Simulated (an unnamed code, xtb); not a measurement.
One start relaxed at several levels (xtb for GFN2-xTB, else the unnamed code in def2-TZVP; the unnamed code runs unrestricted): ZnCl2 (intended: bonds Zn1–Cl2, Zn1–Cl3), bond Zn1-Cl2 stretched by 1.4 A.

```xyz
3

Zn     0.1940    -0.0499     0.4215
Cl    -1.2768     0.3283    -2.7740
Cl     1.0828    -0.2784     2.3526
```
Charge 0, spin multiplicity 3.

Saddle points are followed down their imaginary modes. Bonds are judged by distance (1.2 times the sum of covalent radii, 1.32 for bridging hydrogen, 1.5 where pieces are held stiffly; atoms across a flat four-ring of two O, N, S or halogen bridges, and doubly bridged s-block atoms, are not joined).

The multiplicity alone is fixed; the levels may sit in different spatial states.

| level | first stationary point | lowering from it (kcal/mol) | final structure | point group | Cl–Zn bonds (Å) | lowest mode (cm⁻¹) | rough cost (core-s, shared machine) |
|---|---|---|---|---|---|---|---|
| GFN2-xTB | saddle of order 2, 55i, 55i cm⁻¹ | 16.5 | same bonds | C2v | 2.426 | 162 | - |
| PBE | saddle of order 2, 59i, 57i cm⁻¹ | 18.9 | same bonds | C2v | 2.364 | 167 | 700 |
| PBE0 | no bound minimum reached, the pieces drift apart | 0.0 | separated ClZn + Cl (closest contact Zn···Cl 4.4 Å) | C∞v | 2.161 | - | 700 |

The multiplicity was held at 3, so these are structures of an excited triplet; the ground state of ZnCl2 is a linear closed-shell singlet, which is not compared here.
GFN2-xTB: This xTB method has no spin polarisation; the multiplicity only sets the occupations.
PBE: At the end point <S²> = 2.00.
PBE0: Another start of this set ends 18.4 kcal/mol lower at this level (the intended structure, bonds Zn1–Cl2, Zn1–Cl3; C2v).
PBE0: At the end point <S²> = 2.01.
PBE0: Which piece holds the spin is not read from the run.
PBE0: Distances between the pieces and their soft modes are only loosely converged.
